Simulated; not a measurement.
`N=C(Cl)[SiH2]O` + `BO` → `BOC(=N)Cl` + silanol  (substitution at a C–Si bond)

Gas-phase electronic energies from the program, PBE0-D4/def2-TZVP geometries. CCSD(T)/CBS is the MP2 limit (def2-TZVPP, def2-QZVPP) plus CCSD(T) − MP2 in def2-TZVPP, frozen cores. This one scheme is used for every species. Each species was taken in one conformer, which may not be the lowest.

```
         species  HF/def2-TZVPP energy (Eh)
`N=C(Cl)[SiH2]O`                 -918.07365
            `BO`                 -101.37292
     `BOC(=N)Cl`                 -653.21257
       `O[SiH3]`                 -366.21048
```

Work out ΔE.

ΔE = (-653.21257) + (-366.21048) − (-918.07365) − (-101.37292) = 0.02352 Eh = +61.8 kJ/mol. CCSD(T)/CBS gives +81.8 kJ/mol.

Largest T1 diagnostic among the species: 0.014.

Leaving LDA and LC-ωPBE aside and taking each functional with its dispersion term where it has one, the values, not all of them listed here, spread over 10.6 kJ/mol, from ωB97X-V to BLYP-D4. LDA lies −6.5 kJ/mol from PBE without D4. In def2-TZVPP, CCSD(T) changes the Hartree–Fock value by +15.3 kJ/mol (the triples alone add +1.9 kJ/mol) and MP2 changes it by +18.2 kJ/mol. From BLYP to BHLYP (50 % exact exchange), in def2-TZVPP and without D4, ΔE moves by −6.9 kJ/mol.

Wall times of runs on species here (5 to 9 atoms): BLYP-D4/def2-TZVPP single point (4 runs), 0.65 to 4.5 s each; PBE0-D4/def2-TZVP vibrational analysis (4 runs), 13 s to 3.9 min each. They ran on 2 to 4 threads of Arm Neoverse N1 or Intel Xeon at 2.8 GHz (where recorded). Some hosts were shared, and the program was a development build.
